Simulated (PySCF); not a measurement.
# Cost of excited-state runs on trans-[Co(NCS)2(en)2]+, [C$_{6}$H$_{16}$CoN$_{6}$S$_{2}$]+, quintet, charge +1

Geometry:
```tsv
atom	x (Å)	y (Å)	z (Å)
Co1	0.002	0.003	-0.001
N2	0.004	0.007	1.871
C3	-0.005	-0.025	3.050
S4	-0.017	-0.068	4.632
N5	0.002	-0.002	-1.872
C6	-0.007	0.005	-3.052
S7	-0.018	0.015	-4.634
N8	2.295	0.265	0.001
C9	2.594	1.653	-0.372
C10	1.648	2.596	0.370
N11	0.262	2.297	-0.008
H12	2.619	0.095	0.951
H13	2.796	-0.371	-0.614
H14	3.631	1.923	-0.140
H15	2.440	1.758	-1.449
H16	1.750	2.438	1.446
H17	1.917	3.634	0.142
H18	0.095	2.619	-0.959
H19	-0.377	2.797	0.604
N20	-2.291	-0.260	0.003
C21	-2.589	-1.648	-0.370
C22	-1.647	-2.590	0.375
N23	-0.259	-2.291	0.004
H24	-2.615	-0.090	0.953
H25	-2.792	0.376	-0.612
H26	-3.627	-1.916	-0.142
H27	-2.431	-1.753	-1.446
H28	-1.753	-2.434	1.451
H29	-1.914	-3.628	0.145
H30	-0.086	-2.616	-0.946
H31	0.377	-2.789	0.620
```

Total charge +1.

PySCF with density fitting, on 4 threads of an Arm Neoverse V1, shared host. Command: `OMP_NUM_THREADS=4 python excited_run.py task.json out`

(1) How long does this run take, and how much memory?
- open-shell absorption, BP86/def2-SVP (def2-TZVP on Co); 15 states; Tamm-Dancoff; IEF-PCM tetrahydrofuran

Answers

(1) 
```tsv
run	level	basis functions	wall time	peak memory (GiB)
open-shell absorption	BP86/def2-SVP (def2-TZVP on Co)	329	7.4 min	2.6
```
Times from a shared host are rough.
